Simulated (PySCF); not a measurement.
B3LYP has the VWN-RPA correlation part, as in Gaussian. 

All values below come from PySCF with B3LYP-D3(BJ)/def2-TZVP.

```python
import json, numpy as np
from pyscf import gto, dft
from fastk import lowrank_exchange
atoms = """
N     -1.181833     0.007922     0.006752
B      0.048388     0.098269    -0.116293
O      1.366592     0.229432    -0.294117
H     -2.163803    -0.052635     0.111597
H      1.930654    -0.282987     0.292061
"""
def scf(charge, spin, dm0=None):
    mol = gto.M(atom=atoms, basis='def2-tzvp', ecp={}, charge=charge, spin=spin, verbose=4, max_memory=1680)
    mf = dft.KS(mol, xc='b3lyp').density_fit(auxbasis="def2-universal-jkfit")
    mf.disp = 'd3bj'
    mf.grids.level = 3
    mf.conv_tol = 1e-8
    mf.max_cycle = 60
    mf.kernel(dm0)
    if not mf.converged:
        mf = mf.newton().run(mf.mo_coeff, mf.mo_occ).undo_soscf()
    return mf
mf = scf(0, 0)
lowrank_exchange(mf)  # same exchange matrices as the stock routine, built faster for response steps
e, occ = np.ravel(mf.mo_energy), np.ravel(mf.mo_occ)
ev = 27.211386245988
occupied, empty = np.sort(e[occ > 0]) * ev, np.sort(e[occ == 0]) * ev
print("highest occupied levels (eV):", np.round(occupied[-6:], 3))
print("lowest empty levels (eV):", np.round(empty[:6], 3))
res = dict(converged=bool(mf.converged), energy=mf.e_tot, dispersion=float(mf.get_dispersion()) if mf.do_disp() else 0.0, nlc=bool(mf.do_nlc()), nao=mf.mol.nao, cycles=mf.cycles,
           occupied=occupied[-8:].tolist(), empty=empty[:8].tolist(), dipole=mf.dip_moment().tolist(), s2=float(mf.spin_square()[0]),
           mulliken=mf.mulliken_pop(verbose=3)[1].tolist(), meta_lowdin=mf.mulliken_meta(verbose=3)[1].tolist())
mf.grids = dft.gen_grid.Grids(mf.mol).set(level=1).build()  # coarser grid for the response steps
res["stable_to_uks"] = bool(mf.stability(internal=False, external=True, return_status=True)[3])
json.dump(res, open("result.json", "w"))
```

Output (fastk is a local helper that only speeds up exchange builds; the second block of atomic charges is the meta-Löwdin one):

```
nuclear repulsion = 55.4608130073645
number of shells = 41
number of NR pGTOs = 154
number of NR cGTOs = 105
basis = def2-tzvp
ecp = {}

******** <class 'pyscf.df.df_jk.DFRKS'> ********
method = DFRKS
initial guess = minao
damping factor = 0
level_shift factor = 0
DIIS = <class 'pyscf.scf.diis.CDIIS'>
diis_start_cycle = 1
diis_space = 8
diis_damp = 0
SCF conv_tol = 1e-08
SCF conv_tol_grad = None
SCF max_cycles = 60
direct_scf = False
XC library pyscf.dft.libxc version 7.1.2
    S. Lehtola, C. Steigemann, M. J. T. Oliveira, and M. A. L. Marques,  SoftwareX 7, 1–5 (2018)
XC functionals = b3lyp
    P. J. Stephens, F. J. Devlin, C. F. Chabalowski, and M. J. Frisch,  J. Phys. Chem. 98, 11623 (1994)
radial grids:
    Treutler-Ahlrichs [JCP 102, 346 (1995); DOI:10.1063/1.469408] (M4) radial grids

becke partition: Becke, JCP 88, 2547 (1988); DOI:10.1063/1.454033
grids dens level: 3
symmetrized grids: False
small_rho_cutoff = 0
Initial guess from minao.
tot grids = 61648
******** <class 'pyscf.df.df.DF'> ********
auxbasis = def2-universal-jkfit
Calc dispersion correction with DFTD3.
Parameters: xc=b3lyp, version=d3bj, atm=False
init E= -156.436784533087
  HOMO = -0.357944166031708  LUMO = -0.0492483493108722  gap/eV = 8.40004
cycle= 1 E= -156.027723065971  delta_E= 0.409  |g|= 0.807  |ddm|= 2.03
  HOMO = -0.15013570309964  LUMO = 0.0069529158007704  gap/eV = 4.27460
cycle= 2 E= -155.841248506224  delta_E= 0.186  |g|= 1.25  |ddm|= 1.19
  HOMO = -0.277972323287535  LUMO = -0.00864435031185451  gap/eV = 7.32879
cycle= 3 E= -156.146041155823  delta_E= -0.305  |g|= 0.139  |ddm|= 0.76
  HOMO = -0.271788493487887  LUMO = -0.0132477166357816  gap/eV = 7.03525
cycle= 4 E= -156.149827708774  delta_E= -0.00379  |g|= 0.0676  |ddm|= 0.115
  HOMO = -0.275758753602333  LUMO = -0.0113668604524726  gap/eV = 7.19447
cycle= 5 E= -156.150666540528  delta_E= -0.000839  |g|= 0.0154  |ddm|= 0.0363
  HOMO = -0.273646385630795  LUMO = -0.010869281571626  gap/eV = 7.15053
cycle= 6 E= -156.150716833632  delta_E= -5.03e-05  |g|= 0.00158  |ddm|= 0.0109
  HOMO = -0.273932208532844  LUMO = -0.0109674980100394  gap/eV = 7.15563
cycle= 7 E= -156.150717319252  delta_E= -4.86e-07  |g|= 0.000304  |ddm|= 0.00148
  HOMO = -0.273947553302687  LUMO = -0.0109617246732299  gap/eV = 7.15621
cycle= 8 E= -156.150717338175  delta_E= -1.89e-08  |g|= 3.99e-05  |ddm|= 0.000271
  HOMO = -0.273949515412517  LUMO = -0.0109608345692216  gap/eV = 7.15629
cycle= 9 E= -156.150717338558  delta_E= -3.83e-10  |g|= 4.47e-06  |ddm|= 3.42e-05
  HOMO = -0.273949725984001  LUMO = -0.0109604260823133  gap/eV = 7.15630
Extra cycle  E= -156.150717338561  delta_E= -2.7e-12  |g|= 3.49e-06  |ddm|= 5.79e-06
converged SCF energy = -156.150717338561
highest occupied levels (eV): [-16.176 -14.505 -11.844 -10.952  -7.713  -7.455]
lowest empty levels (eV): [-0.298  1.469  1.834  2.206  2.576  3.604]
Calc dispersion correction with DFTD3.
Parameters: xc=b3lyp, version=d3bj, atm=False
Dipole moment(X, Y, Z, Debye):  1.01354, -0.90073,  1.06490
 ** Mulliken atomic charges  **
charge of    0N =     -0.29803
charge of    1B =      0.12887
charge of    2O =     -0.42020
charge of    3H =      0.24715
charge of    4H =      0.34221
 ** Mulliken atomic charges  **
charge of    0N =     -0.46788
charge of    1B =      0.32659
charge of    2O =     -0.50620
charge of    3H =      0.27136
charge of    4H =      0.37613
tot grids = 20424
rhf_real2complex: lowest eigs of H = [0.21845135 0.22894061 0.26962412]
<class 'pyscf.df.df_jk.DFRKS'> wavefunction is stable in the real -> complex stability analysis
rhf_external: lowest eigs of H = [0.19328244 0.20494833 0.21340737]
<class 'pyscf.df.df_jk.DFRKS'> wavefunction is stable in the RHF/RKS -> UHF/UKS stability analysis
```

Cost: around 10 core-seconds (rough).
